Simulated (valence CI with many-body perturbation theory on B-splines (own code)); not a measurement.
# E1 line list for Fm⁸⁴⁺

Calculated by configuration interaction combined with many-body perturbation theory (CI+MBPT): six valence electrons over a frozen Dirac-Fock core [Ne], a basis of 9 s, 9 p, 8 d, 6 f, 3 g, 1 h functions for each j, with the one-electron correlation potential Σ1, the two-electron term Σ2, the three-electron term Σ3, Breit, model QED; selected CI, second order for the rest, scaled by the run's own slope (own B-spline code, finite nucleus).

No measured spectrum was set against this ion. As an estimate, large intervals hold to a few tenths of a per cent, small ones and those within an open d or f shell to about a per cent. Among the levels kept, up to 1400 cm⁻¹ of a level comes from second order outside the variational space, and about a tenth of that is noise between levels of different J, which matters for small intervals.

Lines 1 to 50 of 203 in falling wavelength, among levels below 169.87 Ry, chosen from the strongest by gf and those to the six lowest levels. Wavelengths and rates use the calculated energies. Electric multipoles are in the length gauge with retardation, E1 and E2 with the static RPA response of the core. Weak lines are less certain than strong ones. Lines between different terms over intervals too small for the method are left out, as are lines whose strength nearly cancels. The highest levels of a list are the least certain.

Levels are named by their leading jj configuration (3d3/2^4 stands for four electrons in 3d with j = 3/2), which in mixed levels can hold well under half, so a name can repeat and another be missing. Letters in brackets count levels of one name in rising energy.

```
λ vac (nm)                               Upper                               Lower   A (s⁻¹)  S (a.u.) with core polarisation  S without
     6.669  (3s 3p1/2^2 3p3/2^2 3d3/2) J=2 [a]  (3s^2 3p1/2 3p3/2^2 3d3/2) J=1 [d]  6.82e+08                         4.99e-04   5.06e-04
     5.699  (3s 3p1/2^2 3p3/2^2 3d3/2) J=2 [a]  (3s^2 3p1/2 3p3/2^2 3d3/2) J=2 [c]  1.47e+09                         6.69e-04   6.78e-04
     5.495  (3s 3p1/2^2 3p3/2^2 3d3/2) J=1 [b]  (3s^2 3p1/2 3p3/2^2 3d3/2) J=1 [d]  2.26e+09                         5.56e-04   5.63e-04
     5.347  (3s 3p1/2^2 3p3/2^2 3d3/2) J=3 [a]  (3s^2 3p1/2 3p3/2^2 3d3/2) J=2 [c]  7.01e+09                         3.70e-03   3.75e-03
     5.024  (3s 3p1/2^2 3p3/2^2 3d3/2) J=1 [b]  (3s^2 3p1/2 3p3/2^2 3d3/2) J=1 [c]  2.91e+09                         5.46e-04   5.53e-04
     5.004  (3s 3p1/2^2 3p3/2^2 3d3/2) J=3 [a]  (3s^2 3p1/2 3p3/2^2 3d3/2) J=3 [b]  2.17e+09                         9.38e-04   9.50e-04
     4.888      (3s 3p1/2^2 3p3/2^2 3d3/2) J=4  (3s^2 3p1/2 3p3/2^2 3d3/2) J=3 [b]  1.86e+10                         9.67e-03   9.79e-03
     4.880  (3s 3p1/2^2 3p3/2^2 3d3/2) J=2 [b]  (3s^2 3p1/2 3p3/2^2 3d3/2) J=1 [d]  7.02e+09                         2.01e-03   2.04e-03
     4.819  (3s 3p1/2^2 3p3/2^2 3d3/2) J=1 [b]  (3s^2 3p1/2 3p3/2^2 3d3/2) J=2 [c]  2.52e+09                         4.18e-04   4.23e-04
     4.703      (3s 3p1/2^2 3p3/2^2 3d3/2) J=0  (3s^2 3p1/2 3p3/2^2 3d3/2) J=1 [c]  1.05e+10                         5.40e-04   5.46e-04
     4.604  (3s 3p1/2^2 3p3/2^2 3d3/2) J=3 [a]  (3s^2 3p1/2 3p3/2^2 3d3/2) J=2 [b]  1.07e+09                         3.60e-04   3.64e-04
     4.505  (3s 3p1/2^2 3p3/2^2 3d3/2) J=2 [b]  (3s^2 3p1/2 3p3/2^2 3d3/2) J=1 [c]  1.70e+10                         3.83e-03   3.87e-03
     4.500  (3s 3p1/2^2 3p3/2^2 3d3/2) J=3 [b]  (3s^2 3p1/2 3p3/2^2 3d3/2) J=2 [c]  1.24e+09                         3.90e-04   3.95e-04
     4.451      (3s^2 3p1/2 3p3/2 3d3/2^2) J=2  (3s^2 3p1/2 3p3/2^2 3d3/2) J=3 [b]  2.48e+09                         5.40e-04   5.48e-04
     4.341  (3s 3p1/2^2 3p3/2^2 3d3/2) J=2 [c]  (3s^2 3p1/2 3p3/2^2 3d3/2) J=1 [d]  1.38e+10                         2.78e-03   2.81e-03
     4.340  (3s 3p1/2^2 3p3/2^2 3d3/2) J=2 [b]  (3s^2 3p1/2 3p3/2^2 3d3/2) J=2 [c]  7.71e+09                         1.55e-03   1.57e-03
     4.326  (3s 3p1/2^2 3p3/2^2 3d3/2) J=2 [a]  (3s^2 3p1/2 3p3/2^2 3d3/2) J=3 [a]  6.29e+09                         1.26e-03   1.27e-03
     4.270            (3s 3p1/2^2 3p3/2^3) J=2            (3s^2 3p1/2 3p3/2^3) J=2  2.58e+10                         4.95e-03   5.01e-03
     4.259  (3s 3p1/2^2 3p3/2^2 3d3/2) J=1 [a]  (3s^2 3p1/2 3p3/2^2 3d3/2) J=1 [b]  1.92e+10                         2.20e-03   2.23e-03
     4.255  (3s 3p1/2^2 3p3/2^2 3d3/2) J=3 [b]  (3s^2 3p1/2 3p3/2^2 3d3/2) J=3 [b]  8.33e+09                         2.22e-03   2.25e-03
     4.242  (3s 3p1/2^2 3p3/2^2 3d3/2) J=3 [a]      (3s^2 3p1/2 3p3/2^2 3d3/2) J=4  4.44e+09                         1.17e-03   1.19e-03
     4.207  (3s 3p1/2^2 3p3/2^2 3d3/2) J=1 [b]  (3s^2 3p1/2 3p3/2^2 3d3/2) J=2 [b]  3.67e+09                         4.04e-04   4.10e-04
     4.174  (3s 3p1/2^2 3p3/2^2 3d3/2) J=2 [a]  (3s^2 3p1/2 3p3/2^2 3d3/2) J=2 [a]  3.15e+10                         5.65e-03   5.72e-03
     4.158      (3s 3p1/2^2 3p3/2^2 3d3/2) J=4      (3s^2 3p1/2 3p3/2^2 3d3/2) J=4  3.16e+10                         1.01e-02   1.02e-02
     4.143      (3s^2 3p1/2 3p3/2 3d3/2^2) J=3  (3s^2 3p1/2 3p3/2^2 3d3/2) J=2 [c]  2.66e+09                         6.54e-04   6.61e-04
     4.132  (3s 3p1/2^2 3p3/2^2 3d3/2) J=1 [a]      (3s^2 3p1/2 3p3/2^2 3d3/2) J=0  1.39e+10                         1.45e-03   1.47e-03
     4.131      (3s^2 3p1/2 3p3/2 3d3/2^2) J=2  (3s^2 3p1/2 3p3/2^2 3d3/2) J=2 [b]  6.93e+09                         1.21e-03   1.22e-03
     4.120  (3s 3p1/2^2 3p3/2^2 3d3/2) J=1 [c]  (3s^2 3p1/2 3p3/2^2 3d3/2) J=1 [c]  2.07e+10                         2.14e-03   2.17e-03
     4.120  (3s 3p1/2^2 3p3/2^2 3d3/2) J=3 [a]  (3s^2 3p1/2 3p3/2^2 3d3/2) J=3 [a]  3.41e+10                         8.24e-03   8.34e-03
     4.100  (3s 3p1/2^2 3p3/2^2 3d3/2) J=1 [a]  (3s^2 3p1/2 3p3/2^2 3d3/2) J=2 [a]  1.84e+10                         1.88e-03   1.90e-03
     4.096            (3s 3p1/2^2 3p3/2^3) J=2            (3s^2 3p1/2 3p3/2^3) J=1  4.24e+10                         7.19e-03   7.28e-03
     4.041      (3s 3p1/2^2 3p3/2^2 3d3/2) J=4  (3s^2 3p1/2 3p3/2^2 3d3/2) J=3 [a]  1.71e+10                         5.00e-03   5.06e-03
     4.029  (3s^2 3p1/2 3p3/2^2 3d3/2) J=1 [a]            (3s^2 3p1/2 3p3/2^3) J=2  2.32e+10                         2.24e-03   2.27e-03
     4.003  (3s 3p1/2^2 3p3/2^2 3d3/2) J=2 [a]  (3s^2 3p1/2 3p3/2^2 3d3/2) J=1 [a]  3.80e+10                         6.01e-03   6.08e-03
     3.987      (3s^2 3p1/2 3p3/2 3d3/2^2) J=1  (3s^2 3p1/2 3p3/2^2 3d3/2) J=2 [b]  7.55e+10                         7.08e-03   7.16e-03
     3.982  (3s 3p1/2^2 3p3/2^2 3d3/2) J=3 [a]  (3s^2 3p1/2 3p3/2^2 3d3/2) J=2 [a]  2.54e+10                         5.55e-03   5.61e-03
     3.981  (3s 3p1/2^2 3p3/2^2 3d3/2) J=1 [c]  (3s^2 3p1/2 3p3/2^2 3d3/2) J=2 [c]  1.26e+10                         1.17e-03   1.19e-03
     3.962  (3s 3p1/2^2 3p3/2^2 3d3/2) J=3 [b]  (3s^2 3p1/2 3p3/2^2 3d3/2) J=2 [b]  4.26e+09                         9.15e-04   9.24e-04
     3.935  (3s 3p1/2^2 3p3/2^2 3d3/2) J=1 [a]  (3s^2 3p1/2 3p3/2^2 3d3/2) J=1 [a]  1.22e+10                         1.10e-03   1.11e-03
     3.934      (3s^2 3p1/2 3p3/2 3d3/2^2) J=3  (3s^2 3p1/2 3p3/2^2 3d3/2) J=3 [b]  1.95e+10                         4.11e-03   4.15e-03
     3.920      (3s^2 3p1/2 3p3/2 3d3/2^2) J=4  (3s^2 3p1/2 3p3/2^2 3d3/2) J=3 [b]  9.24e+09                         2.47e-03   2.50e-03
     3.908  (3s 3p1/2^2 3p3/2^2 3d3/2) J=2 [c]  (3s^2 3p1/2 3p3/2^2 3d3/2) J=2 [c]  2.69e+10                         3.96e-03   4.00e-03
     3.873  (3s^2 3p1/2 3p3/2^2 3d3/2) J=1 [a]            (3s^2 3p1/2 3p3/2^3) J=1  1.91e+10                         1.64e-03   1.66e-03
     3.870  (3s^2 3p1/2 3p3/2^2 3d3/2) J=2 [a]            (3s^2 3p1/2 3p3/2^3) J=2  1.08e+10                         1.54e-03   1.56e-03
     3.837  (3s 3p1/2^2 3p3/2^2 3d3/2) J=2 [b]  (3s^2 3p1/2 3p3/2^2 3d3/2) J=2 [b]  5.18e+10                         7.22e-03   7.31e-03
     3.810  (3s 3p1/2^2 3p3/2^2 3d3/2) J=1 [b]  (3s^2 3p1/2 3p3/2^2 3d3/2) J=1 [b]  2.55e+10                         2.09e-03   2.11e-03
     3.748  (3s^2 3p1/2 3p3/2^2 3d3/2) J=3 [a]            (3s^2 3p1/2 3p3/2^3) J=2  9.35e+09                         1.70e-03   1.72e-03
     3.747      (3s^2 3p1/2 3p3/2 3d3/2^2) J=2  (3s^2 3p1/2 3p3/2^2 3d3/2) J=1 [b]  6.81e+09                         8.84e-04   8.92e-04
     3.737  (3s^2 3p1/2 3p3/2^2 3d3/2) J=1 [b]            (3s^2 3p1/2 3p3/2^3) J=2  1.03e+11                         7.94e-03   8.03e-03
     3.737      (3s^2 3p1/2 3p3/2 3d3/2^2) J=2  (3s^2 3p1/2 3p3/2^2 3d3/2) J=3 [a]  5.42e+10                         6.98e-03   7.06e-03
```

The calculation behind this took 12 min on one thread of Intel Xeon at 2.3 GHz. The host was shared, so the time is rough.
